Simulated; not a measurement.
Reactions of `B[SiH2]CS[SiH3]`.

Program: an electronic-structure code. Geometries: PBE0-D4/def2-TZVP. ΔE: electronic, gas phase. CCSD(T)/CBS is the MP2 limit (def2-TZVPP, def2-QZVPP) plus CCSD(T) − MP2 in def2-TZVPP, frozen cores. This one scheme is used for every species. DFT in def2-TZVPP. B3LYP here is the variant with VWN-RPA as its local correlation; programs differ in this. One conformer a species, not always the lowest. Close contacts that the SMILES don't draw, and that count in the energies: S···Al 2.52 Å in `[AlH2][SiH2]CS[SiH3]`.

| reaction | B3LYP-D4 (kJ/mol) | MP2/CBS(def2) (kJ/mol) |
| --- | --- | --- |
| `B[SiH2]CS[SiH3]` → `[SiH3]BCS[SiH3]` | -21 | -17 |
| `B[SiH2]CS[SiH3]` + `B1N[SiH2]1` → `[SiH3][SiH]1BN1` + `B[SiH2]CS` | 49 | 59 |
| `B[SiH2]CS[SiH3]` + `OB(O)O[SiH3]` → `OB(O[SiH3])O[SiH3]` + `B[SiH2]CS` | -25 | -19 |
| `B[SiH2]CS[SiH3]` + `[AlH3]` → `[AlH2][SiH2]CS[SiH3]` + BH₃ | -61 | -70 |
| `B[SiH2]CS[SiH3]` + CH₃OH → `B[SiH2]OC` + `CS[SiH3]` | -98 | -95 |
| `B[SiH2]CS[SiH3]` + `B[SiH2]Cl` → `B[SiH2]B` + `[SiH3]SC[SiH2]Cl` | -16 | -16 |
| `B[SiH2]CS[SiH3]` + NH₃ → `N[SiH2]CS[SiH3]` + BH₃ | -72 | -81 |
| `B[SiH2]CS[SiH3]` + `CNCS` → `B[SiH2]CS` + `CNCS[SiH3]` | -14 | -13 |
| `B[SiH2]CS[SiH3]` → `BC[SiH2]S[SiH3]` | -168 | -185 |
| `B[SiH2]CS[SiH3]` + `[AlH2][B]1CC1` → `[AlH2][SiH2]CS[SiH3]` + `BB1CC1` | -97 | -96 |

**Question.** Give the CCSD(T)/CBS values in the same order. (An estimate is asked.)

**Answer.** The program gave: -18, 50, -21, -66, -94, -15, -71, -12, -172, -91 kJ/mol.

Largest T1 diagnostic: 0.015, for `B[SiH2]B`.

Wall times of runs on species here (4 to 14 atoms): PBE0-D4/def2-TZVPP single point (23 runs), 0.35 to 7.5 s each on 2 to 4 threads, plus one NVIDIA H100 GPU for 2 of the runs; PBE0-D4/def2-TZVP vibrational analysis (16 runs), 3.5 s to 3.8 min each on 2 to 4 threads. They ran on various AMD EPYC, Arm Neoverse and Intel Xeon processors (where recorded). Some hosts and some GPUs were shared, so the times are rough. The program was a development build.
